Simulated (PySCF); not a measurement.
## Working out the excitation energy of Po

Po [Xe] 4f14 5d10 6s2 6p4 (3P) → Po [Xe] 4f14 5d10 6s2 6p3 7s1 (5S). Computed with PySCF 2.14 in aug-cc-pVTZ-PP with ECP60MDF (6s5p4d2f, 55 functions), with scalar relativity through the core potential. Frozen: 5s2 5p6 5d10. Energies in hartree (1 hartree = 27.21139 eV):

| part | Po (lower) | Po (upper) |
| --- | --- | --- |
| UHF | -236.726160 | -236.575947 |
| CCSD correlation | -0.088845 | -0.073265 |
| (T) | -0.002646 | -0.002402 |

Task: What does Hartree-Fock give?

Result: (-236.575947) − (-236.726160) = 0.150213 hartree = 4.088 eV.

Task: What do CCSD and CCSD(T) give?

Result: The CCSD correlation energies differ by 0.015580 hartree = 0.424 eV and the triples by 0.000244 hartree = 0.007 eV, so CCSD gives 4.512 eV and CCSD(T) 4.519 eV.
